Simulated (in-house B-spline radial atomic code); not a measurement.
Inner levels of seaborgium as electrons are removed. A shift is the extra binding of the orbital against the neutral atom ([Rn] 5f14 6d3/2(4) 7s2). The density at the nucleus is averaged over the nuclear charge. Computed with a radial B-spline atomic code at the basis-set limit: Dirac-Hartree-Fock, jj configuration that fills j = l - 1/2 first, finite nuclei.

For ions that NIST doesn't list, the configuration is carried over from the isoelectronic series.

A number in brackets counts the electrons of a j subshell.

| ion | configuration | shift of 3d3/2 (eV) | shift of 3s1/2 (eV) | shift of 3p3/2 (eV) | radius of 3d3/2 (bohr) | radius of 3s1/2 (bohr) | radius of 3p3/2 (bohr) | Σ<r²> (bohr²) | change of density at nucleus (bohr⁻³) |
| --- | --- | --- | --- | --- | --- | --- | --- | --- | --- |
| Sg25+ | [Xe] 4f14 5d10 5f5/2(1) 6s2 | 657.94 | 658.68 | 657.09 | 0.1123 | 0.11748 | 0.13115 | 12.209 | 10969.2 |
| Sg26+ | [Xe] 4f14 5d10 5f5/2(1) 6s1 | 691.33 | 691.75 | 690.3 | 0.11229 | 0.11748 | 0.13115 | 11.264 | 1433.2 |
| Sg27+ | [Xe] 4f14 5d10 5f5/2(1) | ? | ? | ? | ? | ? | ? | ? | ? |
| Sg28+ | [Xe] 4f14 5d10 | 768.64 | 769.21 | 767.82 | 0.11227 | 0.11747 | 0.13113 | 9.7727 | -7814.3 |
| Sg29+ | [Xe] 4f14 5d3/2(4) 5d5/2(5) | 815.82 | 816.1 | 814.39 | 0.11225 | 0.11746 | 0.13111 | 9.2756 | -6823.1 |
| Sg30+ | [Xe] 4f14 5d3/2(4) 5d5/2(4) | 863.69 | 863.66 | 861.62 | 0.11223 | 0.11745 | 0.13109 | 8.7915 | -5802.3 |
| Sg31+ | [Xe] 4f14 5d3/2(4) 5d5/2(3) | ? | ? | ? | ? | ? | ? | ? | ? |
| Sg32+ | [Xe] 4f14 5d3/2(4) 5d5/2(2) | 961.47 | 960.79 | 958.05 | 0.11219 | 0.11743 | 0.13105 | 7.8599 | -3672 |
| Sg33+ | [Xe] 4f14 5d3/2(4) 5d5/2(1) | 1011.37 | 1010.35 | 1007.23 | 0.11217 | 0.11742 | 0.13103 | 7.4115 | -2563 |
| Sg34+ | [Xe] 4f14 5d3/2(4) | 1061.95 | 1060.58 | 1057.07 | 0.11215 | 0.1174 | 0.13101 | 6.9741 | -1424.4 |
| Sg35+ | [Xe] 4f14 5d3/2(3) | 1113.72 | 1112.63 | 1108.79 | 0.11214 | 0.11739 | 0.13098 | 6.5656 | -144.4 |
| Sg36+ | [Xe] 4f14 5d3/2(2) | ? | ? | ? | ? | ? | ? | ? | ? |
| Sg37+ | [Xe] 4f14 5d3/2(1) | 1219.22 | 1218.74 | 1214.2 | 0.1121 | 0.11736 | 0.13093 | 5.7773 | 2508.3 |
| Sg38+ | [Xe] 4f14 | 1272.96 | 1272.78 | 1267.88 | 0.11209 | 0.11734 | 0.13091 | 5.3969 | 3880.9 |
| Sg39+ | [Kr] 4d10 4f14 5s2 5p1/2(2) 5p3/2(3) | 1328.31 | 1327.71 | 1322.22 | 0.11206 | 0.11733 | 0.1309 | 5.042 | 5560.4 |

(1) Fill in the row of Sg27+.

(2) Fill in the row of Sg31+.

(3) Fill in the row of Sg36+.

Answers

(1) shift of 3d3/2 (eV): 725.18; shift of 3s1/2 (eV): 725.28; shift of 3p3/2 (eV): 723.96; radius of 3d3/2 (bohr): 0.11228; radius of 3s1/2 (bohr): 0.11748; radius of 3p3/2 (bohr): 0.13114; Σ<r²> (bohr²): 10.343; change of density at nucleus (bohr⁻³): -8458.8.

(2) shift of 3d3/2 (eV): 912.24; shift of 3s1/2 (eV): 911.89; shift of 3p3/2 (eV): 909.51; radius of 3d3/2 (bohr): 0.11221; radius of 3s1/2 (bohr): 0.11744; radius of 3p3/2 (bohr): 0.13107; Σ<r²> (bohr²): 8.3197; change of density at nucleus (bohr⁻³): -4752.

(3) shift of 3d3/2 (eV): 1166.14; shift of 3s1/2 (eV): 1165.36; shift of 3p3/2 (eV): 1161.18; radius of 3d3/2 (bohr): 0.11212; radius of 3s1/2 (bohr): 0.11737; radius of 3p3/2 (bohr): 0.13096; Σ<r²> (bohr²): 6.1668; change of density at nucleus (bohr⁻³): 1166.6.

Run times: 16 timed runs behind this took 0.69 to 2.5 s of wall time each (median 1.1 s), on one thread (processor not recorded).
